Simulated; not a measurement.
`[SH][GaH2]` + `OCC(F)(F)F` → `FC(F)(F)C[O][GaH2]` + H₂S at 400 K and 1 bar (ligand exchange at a Ga–S bond).

Calculated with an electronic-structure code (gas phase, PBE0-D4/def2-TZVP geometries, no zero-point term in ΔE). CBS: MP2 limit from def2 TZ/QZ plus the TZ coupled-cluster correction, frozen cores. This one scheme is used for every species. For Ga outer-core shells are correlated without core-valence functions, which leaves a few kJ/mol of doubt a bond. Scalar relativity is left out up to krypton. One conformer a species, not always the lowest.

| species | CCSD(T)/CBS energy (Eh) | H − E (kJ/mol) | S (J/(mol·K)) |
| --- | --- | --- | --- |
| `[SH][GaH2]` | -2323.53734 | 79.9 | 297.4 |
| `OCC(F)(F)F` | -452.45922 | 180.2 | 349.6 |
| `FC(F)(F)C[O][GaH2]` | -2377.01253 | 198.1 | 423.6 |
| H₂S | -398.97279 | 53.4 | 215.9 |

H − E and S are ideal-gas, rigid-rotor, harmonic terms from PBE0-D4/def2-TZVP, for one conformer and one mirror image of each species. 1 Eh = 2625.50 kJ/mol, R = 8.31446 J/(mol·K).

Q: By hand: ΔE, ΔH, ΔS and ΔG.

A: ΔE = (-2377.01253) + (-398.97279) − (-2323.53734) − (-452.45922) = 0.01124 Eh = 29.5 kJ/mol. Δ(H − E) = 198.1 + 53.4 − 79.9 − 180.2 = -8.6, so ΔH = 20.9 kJ/mol. ΔS = 423.6 + 215.9 − 297.4 − 349.6 = -7.5 J/(mol·K). ΔG = 20.9 − 400 × (-7.5)/1000 = 23.9 kJ/mol.

Q: By hand: the equilibrium constant, and the temperature at which ΔG would vanish if ΔH and ΔS stayed fixed.

A: log₁₀ K = −ΔG/(RT ln 10) = -3.1. ΔH and −TΔS have one sign here, so there is no such temperature.

The number of gas molecules stays the same, so ΔS is small and ΔH decides. A doubt of 5 kJ/mol in ΔE shifts log₁₀ K by 0.7 here. Other conformers and mirror images would add mixing entropy, several J/(mol·K) or more a flexible species. Modes under 60 cm⁻¹, often nearly free rotors, make the harmonic entropy too high. These are equilibria of isolated gas molecules and say nothing of rates. Largest T1 diagnostic: 0.014 (customary marks: 0.02 for closed shells, 0.045 for open ones).

ΔS is within the doubt of such terms, so its sign, and with it that verdict, could turn.

Wall-clock times of runs on species here (3 to 11 atoms): PBE0-D4/def2-TZVP relaxation (4 runs), 0.6 s to 2 min each; PBE0-D4/def2-TZVP vibrational analysis (4 runs), 2.9 s to 4.6 min each. They ran on 2 to 4 threads of AMD EPYC 9R45 or Arm Neoverse V2 (where recorded). Some hosts were shared, so the times are rough. The program was a development build.
